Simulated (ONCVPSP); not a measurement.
# Plane-wave convergence, ONCV potential for Mn

ONCVPSP 4.0.1 input, shortened (lines: element, Z, core and valence counts, functional; n l f; lmax; l rc ep ncon nbas qcut; lloc lpopt rc5 dvloc0; l nproj debl; icmod fcfact rcfact), PBEsol, scalar-relativistic:

```
  Mn 25.00    5    2  -116133      upf
    1    0    2.00
    2    0    2.00
    2    1    6.00
    3    0    2.00
    3    1    6.00
    3    2    5.00
    4    0    2.00
    2
    0    2.45    0.00    4    8    2.80
    1    1.95    0.22    4    7    3.40
    2    1.65    0.00    4    8    8.20
    4    5    1.40    2.00
    0    1    3.10
    1    1    3.20
    2    3    3.80
    0    0.00    0.00
```

Q: For each optimised wave give the share of its norm inside rc, the residual kinetic energy above qcut (Ha) and the cutoffs (Ha) for errors of 10, 1, 0.1 and 0.01 mHa per electron.

A:

```json
{"wave": "4s", "norm inside rc": "0.333", "residual KE": "6.2e-04", "10 mHa": "2.1", "1 mHa": "3.7", "0.1 mHa": "13.8", "0.01 mHa": "27.5"}
{"wave": "p projector 1", "norm inside rc": "0.199", "residual KE": "7.4e-03", "10 mHa": "3.2", "1 mHa": "32.6", "0.1 mHa": "40.0", "0.01 mHa": "58.0"}
{"wave": "3d", "norm inside rc": "0.789", "residual KE": "1.8e-04", "10 mHa": "25.7", "1 mHa": "30.3", "0.1 mHa": "42.1", "0.01 mHa": "88.5"}
{"wave": "d projector 2", "norm inside rc": "0.131", "residual KE": "2.2e-03", "10 mHa": "29.4", "1 mHa": "43.4", "0.1 mHa": "105.8", "0.01 mHa": "120.2"}
{"wave": "d projector 3", "norm inside rc": "0.098", "residual KE": "2.1e-02", "10 mHa": "36.0", "1 mHa": "72.7", "0.1 mHa": "127.5", "0.01 mHa": "142.2"}
```

The occupied waves need 30 Ha and 42 Ha for 1 and 0.1 mHa. 4 of 4 tests not solved or not reliable.

Run time: the ONCVPSP run behind this took 2.7 s (wall time) on one thread (processor not recorded).
